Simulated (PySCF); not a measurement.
Species: C₇H₇ClNS (charge +1).
Numbering: `[CH:1]#[C:2][CH2:3][c:4]1[cH:5][n+:6]([CH3:7])[c:8]([Cl:9])[s:10]1`

Probes without a nucleus sit at each ring's centroid and 1 Å off its mean plane on both sides; NICS is minus the shielding there, NICSzz its component along the normal. Level: GIAO PBE0/pcSseg-1 (PySCF, non-relativistic, gas phase) on the GFN2-xTB geometry, one conformer.

Ring bond lengths (Å), with Mayer bond orders in brackets: C4–C5 1.356 (1.50), C5–N6 1.366 (1.04), N6–C8 1.331 (1.30), C8–S10 1.712 (1.19), S10–C4 1.740 (1.20).

What do the NICS probes read (ppm)?

```json
{"ring": "C4–C5–N6–C8–S10", "type": "5-membered ring with N and S; formal bonds all aromatic", "NICS(0)": "-12.1", "NICS(1), two faces": "-9.9 / -9.6", "NICS(1)zz, two faces": "-21.4 / -20.4", "rms pucker (Å)": "0.00", "centre to ring atoms, mean (Å)": "1.27"}
```

What can be read from them?

- C4–C5–N6–C8–S10: mean NICS(1)zz -20.9 ppm, shielded. The ring is flat and has no four-coordinate atom; by the NICS criterion it is aromatic.

And the bond-length index? Use HOMA with the parameters of Krygowski (1993).

- C4–C5–N6–C8–S10: HOMA 0.83; the largest term is that of S10–C4, α(R − Ropt)² = 0.37. The geometric and the magnetic index point the same way.

At the second NICS(1) probe listed for ring C4–C5–N6–C8–S10, 1 Å off the ring, how large is the induced field along the normal in 7.05 T applied along it?

NICSzz × B0 = -20.4 ppm × 7.05 T = -144 μT, against the applied field.

List the ring angles and the Hirshfeld charges of the ring atoms.

- C4–C5–N6–C8–S10: C4 109.8° (+0.019 e), C5 114.3° (+0.022 e), N6 113.1° (+0.042 e), C8 112.5° (+0.092 e), S10 90.3° (+0.265 e); sum 540.0° against 540° for a flat convex ring.

The values belong to the conformer `[CH:1]#[C:2][CH2:3][c:4]1[cH:5][n+:6]([CH3:7])[c:8]([Cl:9])[s:10]1`: C2–C3–C4–C5 88°.

Timing: the PBE0/pcSseg-1 NMR shielding run behind this (17 atoms in its input) took 96 s (wall time) on one thread of Arm Neoverse N1, with a peak memory of 0.98 GiB. The host was shared with other jobs.
